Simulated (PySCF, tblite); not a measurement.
Isomers of C3H11FSi2. Computed values, GFN2-xTB/tblite, gas phase, harmonic and unscaled. The method is semi-empirical: single wavenumbers can be off by several per cent or more. Modes of hydrogen on silicon can be 10 to 20 % off. One conformer each.

Electronic energies: PBE0/pcSseg-1 single points on the GFN2-xTB geometries (PySCF, gas phase).

```
                 SMILES  electronic energy, lowest = 0 (kJ/mol)
CC[SiH2][C@@H](F)[SiH3]                                   291.3
      C[SiH](C)C[SiH2]F                                     0.0
C[C@@H](CF)[SiH2][SiH3]                                   271.1
C[SiH2]C[C@@H](F)[SiH3]                                   260.5
FC[C@@H]([SiH3])C[SiH3]                                   294.2
```

**Question.** How do GFN2-xTB zero-point energies change the relative energies?

**Answer.** 
```json
{"SMILES": "C[SiH](C)C[SiH2]F", "ZPE (kJ/mol)": "335.6", "of it from modes above 1550 cm⁻¹": "185.2", "electronic (kJ/mol)": "0.0", "with ZPE, lowest = 0 (kJ/mol)": "0.0", "lowest mode (cm⁻¹)": "24", "rings": "0"}
{"SMILES": "C[SiH2]C[C@@H](F)[SiH3]", "ZPE (kJ/mol)": "323.7", "of it from modes above 1550 cm⁻¹": "175.0", "electronic (kJ/mol)": "260.5", "with ZPE, lowest = 0 (kJ/mol)": "248.6", "lowest mode (cm⁻¹)": "28", "rings": "0"}
{"SMILES": "C[C@@H](CF)[SiH2][SiH3]", "ZPE (kJ/mol)": "327.8", "of it from modes above 1550 cm⁻¹": "173.0", "electronic (kJ/mol)": "271.1", "with ZPE, lowest = 0 (kJ/mol)": "263.3", "lowest mode (cm⁻¹)": "14i", "rings": "0"}
{"SMILES": "CC[SiH2][C@@H](F)[SiH3]", "ZPE (kJ/mol)": "325.1", "of it from modes above 1550 cm⁻¹": "174.8", "electronic (kJ/mol)": "291.3", "with ZPE, lowest = 0 (kJ/mol)": "280.8", "lowest mode (cm⁻¹)": "36", "rings": "0"}
{"SMILES": "FC[C@@H]([SiH3])C[SiH3]", "ZPE (kJ/mol)": "322.5", "of it from modes above 1550 cm⁻¹": "169.7", "electronic (kJ/mol)": "294.2", "with ZPE, lowest = 0 (kJ/mol)": "281.1", "lowest mode (cm⁻¹)": "73", "rings": "0"}
```

The zero-point energies span 13.1 kJ/mol, from `FC[C@@H]([SiH3])C[SiH3]` to `C[SiH](C)C[SiH2]F`. Slightly imaginary modes are left out of the zero-point energy: `C[C@@H](CF)[SiH2][SiH3]` 14.1i cm⁻¹. The order is unchanged.

**Question.** And how do the electronic energies of GFN2-xTB itself compare?

**Answer.** `C[SiH](C)C[SiH2]F` 0.0; `C[SiH2]C[C@@H](F)[SiH3]` 168.5; `C[C@@H](CF)[SiH2][SiH3]` 165.7; `CC[SiH2][C@@H](F)[SiH3]` 184.3; `FC[C@@H]([SiH3])C[SiH3]` 145.6 kJ/mol, lowest = 0. Against the energies above, taken from the same isomer `C[SiH](C)C[SiH2]F`, the largest difference is 148.6 kJ/mol.

**Question.** What do entropy and thermal enthalpy add at 298.15 K and 1 bar (rigid rotor, harmonic oscillator, one conformer each)?

**Answer.** 
```json
{"SMILES": "C[SiH2]C[C@@H](F)[SiH3]", "point group": "C1", "symmetry number": "1", "S (J/(mol K))": "420.4", "H − H(0) (kJ/mol)": "29.87", "ZPE + H − H(0) − TS (kJ/mol)": "228.3"}
{"SMILES": "CC[SiH2][C@@H](F)[SiH3]", "point group": "C1", "symmetry number": "1", "S (J/(mol K))": "421.9", "H − H(0) (kJ/mol)": "29.95", "ZPE + H − H(0) − TS (kJ/mol)": "229.3"}
{"SMILES": "FC[C@@H]([SiH3])C[SiH3]", "point group": "C1", "symmetry number": "1", "S (J/(mol K))": "399.9", "H − H(0) (kJ/mol)": "28.15", "ZPE + H − H(0) − TS (kJ/mol)": "231.5"}
```

Not tabulated: `C[SiH](C)C[SiH2]F` (lowest mode only 24 cm⁻¹); `C[C@@H](CF)[SiH2][SiH3]` (lowest mode only 14i cm⁻¹).

Wall times with 17 atoms in the input, where recorded: PBE0/pcSseg-1 NMR shielding in PySCF (5 runs), 20 to 79 s each. They ran on one thread of various Arm Neoverse and Intel Xeon processors (where recorded). Each time covers all that its run computed. Some hosts were shared with other jobs, which can slow a run.
